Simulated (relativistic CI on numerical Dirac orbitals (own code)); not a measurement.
One change at a time: Lv XLII

Base calculation: Dirac-Coulomb-Breit CI, KLI orbitals optimised for each configuration, QED by a radiative potential, unscaled Slater integrals.

Configuration list (outside the closed core [Kr] 4d10): 4f¹⁴5s²5p⁶5d⁷, 4f¹⁴5s²5p⁶5d⁶5f, 4f¹⁴5s²5p⁵5d⁸, 4f¹⁴5s²5p⁴5d⁹, 4f¹⁴5s²5p⁶5d⁶5g, 4f¹⁴5s²5p⁶5d⁶6s, 4f¹⁴5s5p⁶5d⁸, 4f¹⁴5s²5p⁶5d⁵5f6s, 4f¹⁴5s²5p⁶5d⁶6p, 4f¹⁴5s²5p⁶5d⁵6s², 4f¹⁴5p⁶5d⁹, 4f¹⁴5s²5p⁶5d⁵5g6s, 4f¹⁴5s5p⁵5d⁹, 4f¹³5s²5p⁶5d⁸, 4f¹⁴5p⁶5d⁸6s. Levels of other configurations are missing.

The lowest level and the first level of each name with at least 55 % of one term (blank where a level has no safe partner in the second run):

```
                Level  Base (cm⁻¹)  Shift (cm⁻¹)
  4f¹⁴5s²5p⁶5d⁷ ⁴F9/2            0             0
  4f¹⁴5s²5p⁶5d⁷ ⁴F7/2       373365          -429
  4f¹⁴5s²5p⁶5d⁷ ⁴P5/2       405520         +2396
 4f¹⁴5s²5p⁶5d⁷ ²H11/2       420389          -152
  4f¹⁴5s²5p⁶5d⁷ ²F7/2       436736         +3378
  4f¹⁴5s²5p⁶5d⁷ ²F5/2       443365         +4956
  4f¹⁴5s²5p⁶5d⁷ ²D3/2       494886         +8710
  4f¹⁴5s²5p⁶5d⁷ ⁴F5/2       767121          +461
  4f¹⁴5s²5p⁶5d⁷ ²H9/2       797043          +216
4f¹⁴5s²5p⁵5d⁸ ⁴G°11/2      1837492        +17922
```

At this charge energies of transitions that change n are usually good to better than 1 %, and those within a shell (Δn = 0) to a few per cent.

Problem. One thing was changed in a second run, which moved the levels as shown. Which?
A. configuration mixing switched off
B. Breit term removed
C. QED terms removed

Solution. A. Configuration mixing switched off. Without mixing, levels that were pushed by configurations of the same parity and J return to their single-configuration places.

LS names give the leading component of a level, which can be under half, so a name can repeat, a term be missing and a line seem to break the LS rules.

Timing: of two timed runs behind this, the shorter took 2.4 s of wall time and the longer 2.5 s, on one thread (processor not recorded).
